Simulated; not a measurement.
Ce3+, 55 electrons, occupied as [Xe] 4f0.5 6s0.5 (fractional occupations, a model configuration). Method: non-relativistic Kohn-Sham, PBE, spin-polarised, spherical densities, point nucleus; open shells are filled with parallel spins first (spin-orbit coupling, left out, can overturn this in heavy ions); relativity is left out, which matters for an element this heavy; computed with a radial shooting solver on a logarithmic mesh with Libxc functionals.

Unscreened Slater integrals over Kohn-Sham orbitals (hartree). They are taken over the spin-up orbitals. Empty in this configuration: 5d.

F0(6s,6s): 0.26067
F0(6s,4f): 0.33777
G3(6s,4f): 0.015726
F0(6s,5p): 0.31675
G1(6s,5p): 0.027456
F0(6s,5s): 0.32121
G0(6s,5s): 0.017576
F0(6s,5d): 0.30150
G2(6s,5d): 0.066061
F0(4f,4f): 0.95619
F2(4f,4f): 0.45645
F4(4f,4f): 0.28672
F6(4f,4f): 0.20636
F0(4f,5p): 0.62720
F2(4f,5p): 0.22559
G2(4f,5p): 0.11602
G4(4f,5p): 0.091022
F0(4f,5s): 0.67592
G3(4f,5s): 0.12468
F0(4f,5d): 0.50486
F2(4f,5d): 0.14539
F4(4f,5d): 0.074418
G1(4f,5d): 0.068797
G3(4f,5d): 0.057684
G5(4f,5d): 0.044541
F0(5p,5p): 0.52714
F2(5p,5p): 0.28658
F0(5p,5s): 0.55150
G1(5p,5s): 0.37975
F0(5p,5d): 0.45170
F2(5p,5d): 0.22918
G1(5p,5d): 0.27556
G3(5p,5d): 0.17221
F0(5s,5s): 0.58061
F0(5s,5d): 0.46530
G2(5s,5d): 0.19267
F0(5d,5d): 0.40425
F2(5d,5d): 0.21529
F4(5d,5d): 0.14458

Derived for the open shells (J is the average intra-shell exchange parameter used in DFT+U). 4f: F4/F2 = 0.628, F6/F2 = 0.452, J = (286 F2 + 195 F4 + 250 F6)/6435 = 0.03699 hartree.

Cost: the calculation behind this needed 0.24 s (wall time) on one thread (processor not recorded).
